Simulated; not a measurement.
Q: All-electron atom: Ac14+ in [Xe] 4f14 5d7. All-electron calculation, scalar-relativistic Kohn-Sham, PBE, spin-polarised, spherical densities, finite nucleus; open shells are filled with parallel spins first (spin-orbit coupling, left out, can overturn this in heavy ions); Fermi nuclear charge, rms radius 5.6697 fm. Program: a radial shooting solver on a logarithmic mesh with Libxc functionals. Some entries of the table are withheld. Estimate them.

orbital  occ.  eigenvalue (eV)  <r> (bohr)
1s up       1        -107233.2     0.01433
1s down     1        -107233.2     0.01433
2s up       1        -19996.00     0.06021
2s down     1        -19995.37     0.06021
2p up       3        -16841.15     0.05562
2p down     3        -16840.63     0.05562
3s up       1        -5165.510      0.1553
3s down     1        -5165.247      0.1553
3p up       3        -4281.366      0.1587
3p down     3        -4281.077      0.1587
3d up       5        -3472.833      0.1442
3d down     5        -3472.363      0.1442
4s up       1        -1460.281      0.3374
4s down     1        -1459.710      0.3375
4p up       3        -1170.505      0.3619
4p down     3        -1169.974      0.3619
4d up       5        -864.9065      0.3763
4d down     5        -864.2789      0.3762
4f up       7        -536.2184      0.3764
4f down     7        -535.5088      0.3759
5s up       1        -490.3868      0.7026
5s down     1        -487.3887      0.7011
5p up       3        -399.8982      0.7801
5p down     3        -396.4597      0.7790
5d up       5              (1)      0.8888
5d down     2              (2)      0.8896
6s up       0        -229.4955       1.329
6s down     0        -227.4313       1.335
6p up       0              (3)       1.475
6p down     0              (4)       1.482

A: 
(1) 5d up eigenvalue (eV): -298.7997
(2) 5d down eigenvalue (eV): -295.2062
(3) 6p up eigenvalue (eV): -196.9298
(4) 6p down eigenvalue (eV): -195.2576

Timing: the calculation behind this needed 0.26 s on one thread (processor not recorded).
